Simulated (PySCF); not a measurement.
CH₇FOSi₃, SMILES O[Si]1(F)[SiH2]C[SiH2]1.

Coordinates come from a ωB97X-D3(BJ)/def2-SVP optimisation. The geometry has at least one imaginary mode, so it is a saddle point at that level. This is a generated structure with no PubChem entry under its InChIKey; it may be hypothetical. One conformer was computed; it need not be the lowest.

The numbers are results of TDA-PBE/def2-SVPD (PySCF 2.14.0), not measurements.

Vertical excitations.  State labels are in the subgroup Cs.

Task: Estimate the UV-visible absorptions. (The exact figures need the calculation; the answer reports its results.)

Result: 
```
state  symmetry  energy (eV)  λ (nm)      f                                              main pairs
-----  --------  -----------  ------  -----  ------------------------------------------------------
S1           A"         4.38     283  0.005                                          HOMO→LUMO 97 %
S2           A"         4.94     251  0.058                                        HOMO→LUMO+1 90 %
S3           A"         5.36     231  0.049                                        HOMO→LUMO+2 90 %
S4           A"         5.70     217  0.014                                        HOMO−1→LUMO 96 %
S5           A"         5.89     211  0.000                                        HOMO→LUMO+3 96 %
S6           A'         6.20     200  0.005                                        HOMO−2→LUMO 90 %
S7           A'         6.37     195  0.048                                        HOMO→LUMO+4 83 %
S8           A"         6.39     194  0.000                    HOMO−1→LUMO+1 72 %, HOMO→LUMO+5 27 %
S9           A'         6.53     190  0.003                      HOMO−3→LUMO 78 %, HOMO→LUMO+7 14 %
S10          A"         6.56     189  0.075  HOMO→LUMO+5 56 %, HOMO−1→LUMO+1 21 %, HOMO−4→LUMO 15 %
T1           A"         3.69     336      0                                          HOMO→LUMO 99 %
T2           A"         4.44     279      0                                        HOMO→LUMO+1 98 %
T3           A"         5.01     247      0                                        HOMO→LUMO+2 97 %
T4           A"         5.50     225      0                                        HOMO−1→LUMO 97 %
```
Triplets are in the Tamm–Dancoff approximation.
